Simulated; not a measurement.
CH8N2Si, closed shell: at a first-order saddle point.

in.yaml

```yaml
crystal:
  periodic: [false, false, false]
  atoms:
    - {symbol: Si, position_ang: [-0.627194, -0.988584, 0.250244]}
    - {symbol: C, position_ang: [1.409418, -0.154675, 0.480448]}
    - {symbol: H, position_ang: [0.611200, -0.013521, -0.671381]}
    - {symbol: N, position_ang: [-1.552540, 0.344419, 0.875398]}
    - {symbol: N, position_ang: [-0.392591, -0.212476, -1.477744]}
    - {symbol: H, position_ang: [2.171704, -0.898825, 0.238805]}
    - {symbol: H, position_ang: [1.250451, -0.172046, 1.561578]}
    - {symbol: H, position_ang: [1.816147, 0.846676, 0.264117]}
    - {symbol: H, position_ang: [-1.377257, 1.324596, 0.706058]}
    - {symbol: H, position_ang: [-2.028185, 0.213650, 1.753603]}
    - {symbol: H, position_ang: [-1.007233, 0.551981, -1.722322]}
    - {symbol: H, position_ang: [-0.274020, -0.841195, -2.259004]}
basis:
  gaussian: {orbitals: def2-TZVPP}
hamiltonian: {xc: {name: BHLYP}, dispersion: d4}
```

Run by:

```bash
dft run in.yaml --threads 4 --pin off --events-out ev --progress --plain --max-ram 9574MiB
```

What the program printed:

```
Functional definition: BHLYP
  name "BHLYP"
  cite "Becke, J. Chem. Phys. 98, 1372 (1993) doi:10.1063/1.464304"
  cite "Becke, Phys. Rev. A 38, 3098 (1988) doi:10.1103/PhysRevA.38.3098"
  cite "Lee, Yang & Parr, Phys. Rev. B 37, 785 (1988) doi:10.1103/PhysRevB.37.785"
  parameter a = 0.5
  exchange = (1 - a)*b88_x + a*exact_x
  correlation = lyp_c
1341 factors; their error is unknown
mean field evaluation 1: about -12012.2746 eV, gradient 7.4e1 eV
mean field evaluation 2: about -12010.7259 eV, gradient 7.7e1 eV
mean field evaluation 4: about -12023.1279 eV, gradient 3.1e0 eV
mean field evaluation 8: about -12023.1528 eV, gradient 5.5e-2 eV
mean field evaluation 16: about -12023.2168 eV, gradient 7.2e-5 eV
mean field -12023.21684806 eV, -441.8450695370 hartree, gradient 7.2e-5 eV, S^2 0.000000; 0 other end points of the search recorded, 0 dependent functions left out
reference -12023.21702554 eV, -441.8450760593 hartree; 21, 21 occupied and 226, 226 virtual orbitals, 1341 factors
Total energy: -12023.49721873 eV, -441.8553729691 hartree
```

The run took about 1.9 s on 4 CPU threads of an Arm Neoverse V2 (shared host).
